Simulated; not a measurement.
Question: The mean radii <r> (bohr) of the occupied orbitals of an atom or ion are listed with their occupations. Method: Dirac Kohn-Sham, PBE, spin-unpolarised, spherical densities, point nucleus; computed with a radial shooting solver on a logarithmic mesh with Libxc functionals.

| orbital | occ. | <r> |
|---|---|---|
| 1s1/2 | 2 | 0.01455 |
| 2s1/2 | 2 | 0.06041 |
| 2p1/2 | 2 | 0.04921 |
| 2p3/2 | 4 | 0.05890 |
| 3s1/2 | 2 | 0.1571 |
| 3p1/2 | 2 | 0.1480 |
| 3p3/2 | 4 | 0.1655 |
| 3d3/2 | 4 | 0.1431 |
| 3d5/2 | 6 | 0.1484 |
| 4s1/2 | 2 | 0.3436 |
| 4p1/2 | 2 | 0.3429 |
| 4p3/2 | 4 | 0.3786 |
| 4d3/2 | 4 | 0.3779 |
| 4d5/2 | 6 | 0.3888 |
| 4f5/2 | 6 | 0.3850 |
| 4f7/2 | 8 | 0.3907 |
| 5s1/2 | 2 | 0.7323 |
| 5p1/2 | 2 | 0.7682 |
| 5p3/2 | 4 | 0.8494 |
| 5d3/2 | 4 | 0.9791 |
| 5d5/2 | 6 | 1.010 |
| 6s1/2 | 2 | 1.680 |
| 6p1/2 | 2 | 1.921 |
| 6p3/2 | 4 | 2.185 |
| 7s1/2 | 1 | 4.833 |
| 6d3/2 | 0.4 | 4.346 |
| 6d5/2 | 0.6 | 4.681 |

Name the element and its charge. Open shells, if any, are shared by 2j + 1.

Answer: Z = 88, radium, charge 0: Ra in [Rn] 7s1 6d1. The 1s radius gives Z: for a bare nucleus <r> = (2 gamma + 1)/(2Z) with gamma = sqrt(1 - (Z/c)^2), 0.01439 bohr for Z = 88, and screening makes it slightly larger (0.01455 here). The occupations add up to 88, and the charge is Z minus that.

The run behind this took 0.22 s on one thread (processor not recorded).
